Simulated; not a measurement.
All-electron atom: the manganese ion Mn+ in [Ar] 3d3 4s1 4f2 (not the ground configuration).

All-electron calculation, scalar-relativistic Kohn-Sham, SCAN, spin-unpolarised, spherical densities, finite nucleus; meta-GGA in the generalised Kohn-Sham scheme; Fermi nuclear charge, rms radius 3.7057 fm. Program: a radial shooting solver on a logarithmic mesh with Libxc functionals.

Energy parts (eV):
part                      energy
total                 -31469.551
kinetic                31820.412
electron-nucleus      -74347.629
Hartree                12445.853
exchange-correlation   -1388.187

Orbitals (lengths in bohr, moments of r in powers of bohr):
orbital	occ.	eigenvalue (eV)	<r^2>	<1/r>
1s	2	-6489.947	0.004993	24.92
2s	2	-791.2318	0.09177	5.324
2p	6	-674.5489	0.07495	5.205
3s	2	-123.7790	0.7984	1.692
3p	6	-90.5355	0.8921	1.566
3d	3	-38.8293	1.214	1.289
4s	1	-23.2453	6.100	0.5679
4f	2	-3.0074	49.41	0.1770

The highest occupied level is 4f at -3.007 eV. Summed over all electrons, <r^2> = 116.2 bohr^2, which gives a Langevin (diamagnetic) susceptibility term of -92 x 10^-6 cm^3/mol. The density falls to 0.001 e/bohr^3 at r = 5.17 bohr. The electron density at the nucleus is 1.326e+04 e/bohr^3 (large components only).

Empty levels of this run are not shown, since the potential may be unsettled where no density lies.

The calculation behind this took 0.09 s of wall time on one thread (processor not recorded).
